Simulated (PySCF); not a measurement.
CH4BClOS. Atoms are numbered in the order given.

```xyz
9

B     -0.1345     0.1423     0.0000
Cl    -0.5278     1.8747     0.0000
O     -1.1695    -0.7290     0.0000
C     -0.9798    -2.1380     0.0000
H     -0.4208    -2.4686     0.9021
H     -1.9769    -2.6180     0.0000
H     -0.4208    -2.4686    -0.9021
S      1.5968    -0.4475     0.0000
H      2.1487     0.7947     0.0000
```
Charge 0, spin multiplicity 1.

Geometry: PBE-D3(BJ)/def2-SVP. This is a generated structure with no PubChem entry under its InChIKey; it may be hypothetical. The values are those of a single conformer.

All values below come from PBE/def2-TZVP in PySCF.

ESP charges are fitted to the potential on shells at 1.4 to 2.0 van der Waals radii. Atomic charges (e):

```
atom    IAO  meta-Löwdin  ESP fit
----  -----  -----------  -------
B1     0.16         0.14     0.12
Cl2   -0.09        -0.09    -0.12
O3    -0.34        -0.32    -0.14
C4    -0.22        -0.14    -0.22
H5     0.14         0.12     0.14
H6     0.17         0.14     0.12
H7     0.14         0.12     0.14
S8    -0.09        -0.10    -0.24
H9     0.13         0.13     0.19
```

Question: Give the Mayer and Wiberg (Löwdin basis) orders of the bonds. (An estimate is asked for; the answer gives what the named calculation found.)

Answer: 
| bond | Mayer | Wiberg |
|---|---|---|
| B1–Cl2 | 1.24 | 2.10 |
| B1–O3 | 1.37 | 1.93 |
| O3–C4 | 0.93 | 1.39 |
| C4–H5 | 0.96 | 0.92 |
| C4–H6 | 0.96 | 0.93 |
| C4–H7 | 0.96 | 0.92 |
| B1–S8 | 1.27 | 1.90 |
| S8–H9 | 0.94 | 0.96 |
